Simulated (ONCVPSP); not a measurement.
## Ag ONCV: all-electron and pseudo phase curves

ONCVPSP 4.0.1 input, shortened (lines: element, Z, core and valence counts, functional; n l f; lmax; l rc ep ncon nbas qcut; lloc lpopt rc5 dvloc0; l nproj debl; icmod fcfact rcfact), PBE, fully relativistic:

```
  Ag 47.00    6    4        4      upf
    1    0    2.00
    2    0    2.00
    2    1    6.00
    3    0    2.00
    3    1    6.00
    3    2   10.00
    4    0    2.00
    4    1    6.00
    4    2   10.00
    5    0    1.00
    2
    0    1.45    0.00    3    8    7.40
    1    1.10    0.00    3    8    7.00
    2    1.45    0.00    4    8   10.00
    4    1    0.80    0.00
    0    3    2.80
    1    3    1.00
    2    2    2.30
    2    0.25    1.15
```

Open shells are filled in proportion to 2j + 1.

In the p channel the program set the typed energies aside and used -2.093, 0.250, 1.250 Ha (j = l + 1/2; the other j can differ).

The phase is arctan(r·R′/R) of the radial function R(r), unwrapped; energies in Ha, scanned from -5 to 5 Ha. A pole is an energy at which the radial function vanishes at the test radius. The pseudo phase is shifted by a multiple of π to meet the all-electron one at the reference energy, and phase errors are pseudo minus all-electron; the curves can meet again beyond the range given. Levels narrower than the energy grid can be missing from the lists of poles.

```
channel  radius (bohr)  reference energy (Ha)  poles, all-electron  poles, pseudo  unbroken range about the reference energy with phases within 0.05 rad  phase error 1 Ha above the reference energy (rad)
      s           1.47                  -0.16                -2.89          -2.89                                                        the whole range                                             +0.000
   p3/2           1.12                  -2.09                 1.80           1.80                                                        the whole range                                             +0.000
   p1/2           1.12                  -2.28                 1.30           1.30                                                        the whole range                                             +0.000
   d5/2           1.47                  -0.27                 1.30           1.30                                                        the whole range                                             -0.000
   d3/2           1.47                  -0.29                 1.24           1.24                                                        the whole range                                             +0.000
```

Phases in the p3/2 channel:

```
E (Ha)  all-electron  pseudo
 -4.96         0.553   0.553
 -4.48         0.284   0.284
 -4.00        -0.071  -0.070
 -3.52        -0.448  -0.447
 -3.04        -0.759  -0.759
 -2.56        -0.982  -0.982
 -2.08        -1.136  -1.136
 -1.60        -1.245  -1.245
 -1.12        -1.326  -1.326
 -0.64        -1.387  -1.387
 -0.16        -1.437  -1.437
  0.32        -1.477  -1.477
  0.80        -1.512  -1.512
  1.28        -1.542  -1.542
  1.76        -1.569  -1.569
  2.24        -1.593  -1.593
  2.72        -1.617  -1.617
  3.20        -1.639  -1.639
  3.68        -1.662  -1.662
  4.16        -1.685  -1.685
  4.64        -1.708  -1.708
```

Time and hardware: the ONCVPSP run behind this took 9.2 s on one thread (processor not recorded). The command was `oncvpspr.x < Ag.dat > Ag.out`.
